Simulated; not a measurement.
Pa3+, 88 electrons, occupied as [Rn] 5f2. Calculated with a radial shooting solver on a logarithmic mesh with Libxc functionals: scalar-relativistic Kohn-Sham, BLYP, spin-polarised, spherical densities, finite nucleus; open shells are filled with parallel spins first (spin-orbit coupling, left out, can overturn this in heavy ions); Fermi nuclear charge, rms radius 5.6995 fm.

Normalised radial functions P(r) = r R(r), r in bohr:

| r | 5d up | 5d down | 6s down |
|---|---|---|---|
| 0.002402 | 0.0002 | 0.0002 | 0.1038 |
| 0.002774 | 0.0004 | 0.0004 | 0.1104 |
| 0.003229 | 0.0005 | 0.0005 | 0.1168 |
| 0.003729 | 0.0008 | 0.0008 | 0.1219 |
| 0.004307 | 0.0011 | 0.0011 | 0.1256 |
| 0.005014 | 0.0017 | 0.0017 | 0.1276 |
| 0.005791 | 0.0025 | 0.0025 | 0.1269 |
| 0.006688 | 0.0036 | 0.0036 | 0.1230 |
| 0.007785 | 0.0053 | 0.0053 | 0.1147 |
| 0.008991 | 0.0077 | 0.0077 | 0.1020 |
| 0.01047 | 0.0113 | 0.0113 | 0.0828 |
| 0.01209 | 0.0162 | 0.0162 | 0.0587 |
| 0.01396 | 0.0231 | 0.0231 | 0.0286 |
| 0.01625 | 0.0332 | 0.0333 | -0.0091 |
| 0.01877 | 0.0465 | 0.0466 | -0.0491 |
| 0.02185 | 0.0655 | 0.0657 | -0.0933 |
| 0.02524 | 0.0896 | 0.0898 | -0.1333 |
| 0.02914 | 0.1206 | 0.1210 | -0.1668 |
| 0.03393 | 0.1621 | 0.1625 | -0.1885 |
| 0.03918 | 0.2099 | 0.2105 | -0.1898 |
| 0.04525 | 0.2652 | 0.2660 | -0.1669 |
| 0.05268 | 0.3289 | 0.3298 | -0.1131 |
| 0.06084 | 0.3886 | 0.3897 | -0.0358 |
| 0.07083 | 0.4419 | 0.4431 | 0.0646 |
| 0.0818 | 0.4708 | 0.4720 | 0.1615 |
| 0.09447 | 0.4647 | 0.4660 | 0.2380 |
| 0.11 | 0.4053 | 0.4063 | 0.2703 |
| 0.127 | 0.2888 | 0.2895 | 0.2351 |
| 0.1467 | 0.1136 | 0.1138 | 0.1303 |
| 0.1708 | -0.1192 | -0.1196 | -0.0380 |
| 0.1972 | -0.3524 | -0.3535 | -0.2108 |
| 0.2296 | -0.5606 | -0.5622 | -0.3455 |
| 0.2651 | -0.6682 | -0.6700 | -0.3721 |
| 0.3062 | -0.6449 | -0.6465 | -0.2713 |
| 0.3565 | -0.4583 | -0.4591 | -0.0429 |
| 0.4117 | -0.1448 | -0.1446 | 0.2256 |
| 0.4793 | 0.2729 | 0.2745 | 0.4625 |
| 0.5535 | 0.6728 | 0.6754 | 0.5513 |
| 0.6392 | 0.9974 | 1.0002 | 0.4572 |
| 0.7442 | 1.1929 | 1.1950 | 0.1711 |
| 0.8594 | 1.2151 | 1.2158 | -0.2042 |
| 0.9925 | 1.0980 | 1.0971 | -0.5779 |
| 1.155 | 0.8774 | 0.8752 | -0.8672 |
| 1.334 | 0.6374 | 0.6350 | -0.9858 |
| 1.553 | 0.4058 | 0.4040 | -0.9445 |
| 1.794 | 0.2359 | 0.2349 | -0.7889 |
| 2.072 | 0.1215 | 0.1212 | -0.5809 |
| 2.412 | 0.0522 | 0.0522 | -0.3671 |
| 2.786 | 0.0201 | 0.0202 | -0.2077 |
| 3.217 | 0.0065 | 0.0066 | -0.1021 |
| 3.745 | 0.0016 | 0.0016 | -0.0407 |
| 4.325 | 0.0003 | 0.0003 | -0.0141 |
| 5.035 | 0.0000 | 0.0001 | -0.0037 |
| 5.815 | 0.0000 | 0.0000 | -0.0008 |

5d up: eigenvalue -115.57 eV, 2 radial nodes at r = 0.158, 0.435 bohr, <r> = 0.907 bohr, 90 % of the charge inside 1.32 bohr. 5d down: eigenvalue -114.59 eV, 2 radial nodes at r = 0.158, 0.435 bohr, <r> = 0.906 bohr, 90 % of the charge inside 1.32 bohr. 6s down: eigenvalue -67.013 eV, 5 radial nodes at r = 0.0157, 0.0644, 0.165, 0.365, 0.797 bohr, <r> = 1.50 bohr, 90 % of the charge inside 2.13 bohr.

Timing: the run behind this needed 0.44 s (wall time) on one thread (processor not recorded).
